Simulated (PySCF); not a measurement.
**Finite-field polarisability of I⁻ (iodine, charge -1)**

[Xe], closed-shell 1S. Calculation: PySCF 2.14, in aug-cc-pwCVTZ-DK3; the spin-free X2C one-electron Hamiltonian (Gaussian nucleus). Frozen: [Kr] 4d10. Energy changes in a uniform field (μhartree):

```
axis  F (au)        HF       MP2      CCSD   CCSD(T)
   x  0.0019  -102.057  -109.009  -108.616  -110.498
   x  0.0038  -408.414  -436.269  -434.700  -442.242
```

(1) Derive α along x at CCSD(T) from the two fields.

(2) And the mean polarisability at each level?

The polarisability of an anion needs two sets of diffuse s and p functions; this basis lacks them, so these values show the method and not the converged property.

Results:

(1) With ΔE = −αF²/2 − γF⁴/24, α = −(16 ΔE(F) − ΔE(2F))/(6F²) = 61.21 bohr³.

(2) HF 56.53, MP2 60.38, CCSD 60.16, CCSD(T) 61.21 bohr³.

The PySCF run behind this needed 43 s on one thread of Arm Neoverse V2. The host was shared with other jobs. Work shared with other runs, such as the integrals, isn't counted.
